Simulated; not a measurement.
Basis-set extrapolation for `NB1BC1` (PBE0-D4/def2-TZVP geometry, frozen core). Multiplicity 1, RHF reference.

|  | def2-TZVPP | def2-QZVPP |
| --- | --- | --- |
| HF | -144.606595 | -144.613411 |
| MP2 correlation | -0.579324 | -0.617558 |
| CCSD(T) correlation | -0.638119 | not run |

Energies in hartree. Use E(X) = E(∞) + A·exp(−7.88·√X) for Hartree–Fock and E(X) = E(∞) + B·X^(−2.97) for correlation, with X = 3 and 4, and add CCSD(T) minus MP2 of the smaller set to the MP2 limit.

Problem. What is the CCSD(T) energy at the basis-set limit?

Solution. HF limit: -144.613411 + (-0.006816) × 0.13774 = -144.61435. MP2 limit: -0.617558 + (-0.038234) × 0.74074 = -0.64588. Higher-order term: -0.638119 − (-0.579324) = -0.05880. Total: -145.31903 hartree, 195.1 kJ/mol below CCSD(T)/def2-TZVPP.

Wall-clock times of runs on this molecule (9 atoms): PBE0-D4/def2-TZVPP single point, 2.7 s; PBE0-D4/def2-TZVP vibrational analysis, 94 s. They ran on 2 threads of Arm Neoverse V1. The hosts were shared with other jobs. The program was a development build.
